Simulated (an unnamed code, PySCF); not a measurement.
C2H8Si2, charge +1, doublet, at the geometry of the source list (a state made from the parent by changing its charge; the spin is typed, not shown lowest), with bond 7-2 at 2.4 times its length. Base run: CASSCF(5,7)/6-31G in PySCF.

The PySCF input:
```python
from pyscf import gto, scf, mcscf
import numpy

mol = gto.M(
    atom='''
C     0.26250000    0.35340000    1.25290000
Si    1.34650000   -0.24600000   -0.21410000
C    -0.26820000   -0.39210000   -1.24010000
Si   -1.34200000    0.27800000    0.20300000
H     0.51390000    1.33930000    1.63570000
H     0.26460000   -0.31590000    2.11030000
H     3.60994000    2.16552000   -1.41362000
H     2.05570000   -1.50870000    0.01340000
H    -0.29120000    0.20620000   -2.14790000
H    -0.51380000   -1.40870000   -1.54080000
H    -1.95290000    1.58480000   -0.05650000
H    -2.36470000   -0.64910000    0.69800000
''',
    basis='6-31g',
    charge=1,
    spin=1,
    verbose=4,
)

mf = scf.ROHF(mol)
mf.kernel()
mc = mcscf.CASSCF(mf, 7, 5)
mc.fix_spin_(ss=0.75)
mc.kernel()
occ = numpy.linalg.eigvalsh(mc.fcisolver.make_rdm1(mc.ci, mc.ncas, mc.nelecas))[::-1]
ss = mc.fcisolver.spin_square(mc.ci, mc.ncas, mc.nelecas)[0]
print('natural occupations', occ.round(4), ' <S^2>', round(ss, 4))
```

Programs used: unnamed code, PySCF; a row that names a program was run with it.

Variants of this job, named by their change:

```csv
change,ΔE vs base (mEh),natural occupations,<S^2> of the state
base,0.000,1.96 1.96 1.00 0.05 0.03 0.00 0.00,0.75
correction = SC-NEVPT2,-258.7,1.96 1.96 1.00 0.05 0.03 0.00 0.00,0.75
fix_spin_ = off,0.000,1.96 1.96 1.00 0.05 0.03 0.00 0.00,0.75
solver = newton,0.000,1.96 1.96 1.00 0.05 0.03 0.00 0.00,0.75
"active space = 7 electrons, 8 orbitals",___,___,0.75
code = unnamed,-6.483,-,-
"active space = 5 electrons, 6 orbitals",1.551,1.96 1.96 1.00 0.05 0.03 0.00,0.75
orbitals = fixed (CASCI),___,2.00 1.99 1.00 0.01 0.00 0.00 0.00,0.75
conv_tol = 1e-5,0.000,1.96 1.96 1.00 0.05 0.03 0.00 0.00,0.75
"code = unnamed; correction = SC-NEVPT2, all electrons",-259.2,-,-
orbitals = fixed (CASCI); correction = SC-NEVPT2,___,2.00 1.99 1.00 0.01 0.00 0.00 0.00,0.75
```

Question: Complete the blanks.

Answer: 
- active space = 7 electrons, 8 orbitals, ΔE vs base (mEh): -19.643
- active space = 7 electrons, 8 orbitals, natural occupations: 1.98 1.96 1.95 1.00 0.05 0.03 0.02 0.00
- orbitals = fixed (CASCI), ΔE vs base (mEh): 34.705
- orbitals = fixed (CASCI); correction = SC-NEVPT2, ΔE vs base (mEh): -255.2

Active orbitals are taken around the Fermi level unless the row says otherwise; CASSCF can end in different local minima, and two programs can end on different orbitals. State-averaged rows give the lowest state.

Open shells are given as the SCF converged; they aren't shown to be the lowest states, and a large step between rows can be another state.

The unnamed code warned in this series: other orbitals give a lower active-space energy.
